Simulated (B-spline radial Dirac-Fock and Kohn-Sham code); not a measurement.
Binding energies of Fm¹³⁺ at several levels of theory

System: fermium as Fm¹³⁺, 1s2 2s2 2p6 3s2 3p6 3d10 4s2 4p6 4d10 4f14 5s2 5p6 5d10 5f5 6s2 6p2.

The density-functional columns are spherical, spin-unpolarised Dirac-Kohn-Sham results without Breit or QED terms: −ε is minus the orbital energy of the initial state and ΔSCF the difference of two total energies. The reference in the last column comes from Dirac-Fock energy differences between relaxed states, corrected for Breit and QED terms. All numbers are from an atomic code on a B-spline grid, in eV; a selection of levels is shown. The Kohn-Sham columns are given as differences from the reference. For the 1s level of heavy atoms much of the gap between ΔSCF and the reference is the Breit and QED part, -991.4 eV here; for other levels the error of the functional can be larger.

```csv
level,LDA −ε − DF,LDA ΔSCF − DF,Dirac-Fock
K (1s),+102.2,+998.3,142180.7
L1 (2s),-191.0,-10.9,27847.0
L2 (2p1/2),-99.0,+138.7,26903.1
L3 (2p3/2),-164.6,+10.0,21128.9
M1 (3s),-133.5,-74.7,7478.7
M2 (3p1/2),-104.0,-40.1,7048.8
M3 (3p3/2),-108.6,-55.0,5678.7
M4 (3d3/2),-82.7,-18.6,5018.1
M5 (3d5/2),-86.8,-26.0,4757.9
N1 (4s),-83.1,-54.2,2219.8
N2 (4p1/2),-70.6,-41.5,2020.1
N3 (4p3/2),-69.0,-42.7,1644.4
N4 (4d3/2),-53.2,-26.5,1331.8
N5 (4d5/2),-52.9,-27.0,1265.0
N6 (4f5/2),-30.6,-3.2,851.4
N7 (4f7/2),-31.1,-4.1,833.4
O1 (5s),-35.4,-18.7,710.5
O2 (5p1/2),-28.4,-12.0,625.2
O3 (5p3/2),-29.8,-14.8,526.6
O4 (5d3/2),-17.3,-3.0,397.6
O5 (5d5/2),-17.5,-3.5,382.3
"O6,7 (5f)",-9.6,+2.7,238.0
P1 (6s),-6.4,+3.7,276.1
"P2,3 (6p)",-6.3,+2.7,229.2
```

Values without a named source are computed, but for edge energies of neutral atoms, which are taken from tables.
